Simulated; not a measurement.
The numbers below are computed, except where a source is named.
Species: Cr II. Configuration: [Ne] 3s1 3p6 3d5 4p1 (not the ground configuration).

Level of theory: Dirac Kohn-Sham, PBE, spin-unpolarised, spherical densities, finite nucleus; open shells are shared between the two j in proportion to 2j + 1; Fermi nuclear charge, rms radius 3.6452 fm (a radial shooting solver on a logarithmic mesh with Libxc functionals).

Energy parts (Ry):
total: -2094.85145
kinetic: 2119.33033
electron-nucleus: -4979.95259
Hartree: 861.86202
exchange-correlation: -96.09122

Orbitals (lengths in bohr, moments of r in powers of bohr; r(90%) holds 90 % of the orbital's charge):
orbital      occ.  eigenvalue (Ry)   <1/r>  r(90%)     <r^2>
1s1/2           2        -433.5270   23.88   0.113  0.005430
2s1/2           2        -50.22189   5.071   0.455    0.1014
2p1/2           2        -42.83854   5.011   0.423   0.08186
2p3/2           4        -42.20164   4.935   0.427   0.08355
3s1/2           1         -6.52046   1.581    1.34    0.9227
3p1/2           2         -4.45937   1.456    1.46     1.052
3p3/2           4         -4.38248   1.440    1.47     1.071
3d3/2           2         -1.19397   1.095    2.10     1.934
3d5/2           3         -1.18682   1.091    2.11     1.948
4p1/2    0.333333         -0.57417  0.3635    5.33     14.41
4p3/2    0.666667         -0.56917  0.3606    5.36     14.61

The highest occupied level is 4p3/2 at -7.744 eV. Summed over all electrons, <r^2> = 32.28 bohr^2, which gives a Langevin (diamagnetic) susceptibility term of -25.6 x 10^-6 cm^3/mol.

Cost: the calculation behind this took 0.11 s of wall time on one thread (processor not recorded).
